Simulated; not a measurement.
Reactions of C$_{2}$H$_{6}$BrFSi (`C[SiH2]C(F)Br`).

Computed with an electronic-structure code on PBE0-D4/def2-TZVP structures; ΔE is electronic, products minus reactants. CBS: MP2 limit from def2 TZ/QZ plus the TZ coupled-cluster correction, frozen cores. This one scheme is used for every species. Double bonds are as drawn, so ΔE can hold a change between cis and trans. DFT in def2-TZVPP. B3LYP here is the variant with VWN-RPA as its local correlation; programs differ in this. For Br, Se outer-core shells are correlated without core-valence functions, which leaves a few kJ/mol of doubt a bond. Scalar relativity is left out up to krypton. Each species was taken in one conformer, which may not be the lowest.

| reaction | CCSD(T)/CBS(def2) (eV) |
| --- | --- |
| `C[SiH2]C(F)Br` + `CCO` → `CCO[SiH2]C` + `FCBr` | -1.07 |
| `C[SiH2]C(F)Br` + H₂ → `FCBr` + `C[SiH3]` | ? |
| `C[SiH2]C(F)Br` + `F[SiH2][SeH]` → `C[SiH2][SiH2][SeH]` + `FC(F)Br` | ? |
| `C[SiH2]C(F)Br` + `C=N` → `C=N[SiH2]C` + `FCBr` | -0.50 |
| `C[SiH2]C(F)Br` + `[NH2][Zn][Br]` → `C[SiH2][Zn][NH2]` + `FC(Br)Br` | 1.96 |
| `C[SiH2]C(F)Br` + `S[SiH](Cl)Cl` → `C[SiH2]S[SiH](Cl)Cl` + `FCBr` | -0.86 |
| `C[SiH2]C(F)Br` + `C/N=C\N` → `C/N=C/NC` + `FC([SiH3])Br` | 0.69 |
| `C[SiH2]C(F)Br` + `OC([SiH3])S` → `CSC(O)[SiH3]` + `FC([SiH3])Br` | ? |
| `C[SiH2]C(F)Br` + H–F → `C[SiH2]C(F)F` + HBr | 0.23 |
| `C[SiH2]C(F)Br` + `N=CF` → `C[SiH2]/N=C/F` + `FCBr` | -0.66 |

Fill in the missing values. (Estimate.)

The program gave: `C[SiH2]C(F)Br` + H₂ → `FCBr` + `C[SiH3]`: -0.29 eV; `C[SiH2]C(F)Br` + `F[SiH2][SeH]` → `C[SiH2][SiH2][SeH]` + `FC(F)Br`: +1.85 eV; `C[SiH2]C(F)Br` + `OC([SiH3])S` → `CSC(O)[SiH3]` + `FC([SiH3])Br`: +0.49 eV.

Largest T1 diagnostic: 0.014, for `C[SiH2][Zn][NH2]`.

Wall-clock times of runs on species here (2 to 15 atoms): PBE0-D4/def2-TZVPP single point (26 runs), 0.05 to 7.5 s each on 2 to 4 threads, plus one NVIDIA H100 GPU for 2 of the runs; PBE0-D4/def2-TZVP vibrational analysis (19 runs), 0.15 s to 4.9 min each on 2 to 4 threads. They ran on various AMD EPYC, Arm Neoverse and Intel Xeon processors (where recorded). Some hosts and some GPUs were shared, so the times are rough. The program was a development build.
